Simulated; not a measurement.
Series BX3: gap (eV) at several levels, gas phase, relaxed structures. Core potentials for I in the def2 sets, no spin–orbit coupling. A dash marks a value that wasn't run or was left out as unsound. The structures are stationary points that may keep the symmetry of their start.

| species | state | geometry | PBE-D4/def2-SVP | PBE-D4/def2-TZVP | r2SCAN-D4/def2-TZVP | PBE0-D4/def2-SVP | ωB97M-V/def2-TZVP |
| --- | --- | --- | --- | --- | --- | --- | --- |
| BH3 | singlet | r2SCAN-D4/def2-TZVP | 5.42 | 5.43 | 6.29 | 8.01 | 12.29 |
| BF3 | singlet | PBE-D4/def2-TZVP | 9.36 | 9.48 | 10.62 | 12.77 | 16.39 |
| BBr3 | singlet | PBE0-D4/def2-SVP | 4.10 | 4.08 | 4.63 | 6.23 | 10.42 |
| BI3 | singlet | PBE-D4/def2-SVP | 3.00 | 3.01 | 3.45 | 4.84 | 8.83 |
| BCl3 | singlet | PBE-D4/def2-TZVP | 5.17 | 5.01 | 5.64 | 7.54 | 11.77 |
| B(OH)3 (BO3H3) | singlet | r2SCAN-D4/def2-TZVP | 6.92 | 6.68 | 7.85 | 9.71 | – |
| B(CN)3 (BC3N3) | singlet | B3LYP-D4/def2-SVP | 3.56 | 3.54 | 3.95 | 5.77 | – |
| B(NH2)3 (BN3H6) | singlet | PBE-D4/def2-SVP | 5.52 | 5.18 | 6.27 | 7.98 | 11.18 |
| B(SiH3)3 (Si3BH9) | singlet | r2SCAN-D4/def2-SVP | 2.80 | 2.75 | 3.20 | 4.84 | 8.85 |
| BMe3 (C3H9B) | singlet | r2SCAN-D4/def2-SVP | 5.91 | 5.91 | 6.62 | 8.35 | 12.64 |
| B(CH2SiH3)3 (C3H15BSi3) | singlet | PBE-D4/def2-SVP | 5.38 | 5.32 | 5.90 | 7.55 | 11.52 |
| B(OEt)3 (C6H15BO3) | singlet | PBE-D4/def2-SVP | 6.80 | 6.46 | 7.41 | 9.25 | – |

(1) Estimate the column for PBE0-D4/def2-TZVP.

(1) BH3 7.97; BF3 12.64; BBr3 6.20; BI3 4.86; BCl3 7.37; B(OH)3 (BO3H3) 9.29; B(CN)3 (BC3N3) 5.71; B(NH2)3 (BN3H6) 7.44; B(SiH3)3 (Si3BH9) 4.79; BMe3 (C3H9B) 8.33; B(CH2SiH3)3 (C3H15BSi3) 7.48; B(OEt)3 (C6H15BO3) 8.79.

Over the 9 species that have every level, the mean is 5.18 at PBE-D4/def2-SVP, 5.13 at PBE-D4/def2-TZVP, 5.85 at r2SCAN-D4/def2-TZVP, 7.57 at PBE0-D4/def2-SVP, 7.45 at PBE0-D4/def2-TZVP, 11.54 at ωB97M-V/def2-TZVP. Orbital gaps grow with the share of exact exchange and aren't one observable across functionals.

Timing: 143 timed runs behind this (inputs of 4 to 25 atoms) needed 0.2 to 31 s of wall time each (median 4.6 s), on 2 to 4 threads of various AMD EPYC, Arm Neoverse and Intel Xeon processors, plus one NVIDIA H100 GPU for 23 of the runs. Among them: PBE-D4/def2-SVP single point (12 runs), 0.2 to 8 s each on 2 to 4 threads, plus one NVIDIA H100 GPU for 2 of the runs; PBE-D4/def2-SVP relaxation (4 runs), 2 to 21 s each on 2 to 4 threads, plus one NVIDIA H100 GPU for 2 of the runs. Each time covers all that its run computed. The hosts and some GPUs were shared, so the times are rough. The program was a development build.
